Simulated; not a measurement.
All-electron atom: Rh2+ in [Kr] 4d7.

Method: Dirac Kohn-Sham, LDA (Slater exchange, Perdew-Wang correlation), spin-unpolarised, spherical densities, finite nucleus; open shells fill j = l - 1/2 first; Fermi nuclear charge, rms radius 4.4945 fm; computed with a radial shooting solver on a logarithmic mesh with Libxc functionals.

Energy parts (eV):
| part | energy |
|---|---|
| total | -130052.271 |
| kinetic | 135544.075 |
| electron-nucleus | -314083.480 |
| Hartree | 52119.902 |
| exchange-correlation | -3632.768 |

Orbitals (lengths in bohr, moments of r in powers of bohr):
| orbital | occ. | eigenvalue (eV) | <1/r> |
|---|---|---|---|
| 1s1/2 | 2 | -23016.67 | 47.00 |
| 2s1/2 | 2 | -3355.013 | 10.78 |
| 2p1/2 | 2 | -3109.956 | 10.76 |
| 2p3/2 | 4 | -2965.569 | 10.17 |
| 3s1/2 | 2 | -616.3669 | 3.737 |
| 3p1/2 | 2 | -520.3411 | 3.644 |
| 3p3/2 | 4 | -495.4898 | 3.499 |
| 3d3/2 | 4 | -324.7705 | 3.329 |
| 3d5/2 | 6 | -319.8639 | 3.292 |
| 4s1/2 | 2 | -103.4024 | 1.416 |
| 4p1/2 | 2 | -74.0280 | 1.296 |
| 4p3/2 | 4 | -70.0292 | 1.250 |
| 4d3/2 | 4 | -26.2010 | 0.9310 |
| 4d5/2 | 3 | -25.7522 | 0.9196 |
| 5s1/2 | 0 | -19.9784 | 0.4888 |
| 5p1/2 | 0 | -14.1930 | 0.4105 |
| 5p3/2 | 0 | -13.7798 | 0.4001 |

The highest occupied level is 4d5/2 at -25.752 eV. Summed over all electrons, <r^2> = 30.82 bohr^2, which gives a Langevin (diamagnetic) susceptibility term of -24.4 x 10^-6 cm^3/mol.

Run on one thread of a shared host, so times are rough (Arm Neoverse V2): 0.11 s of CPU time, 0.11 s wall, 14 iterations on 2254 mesh points.
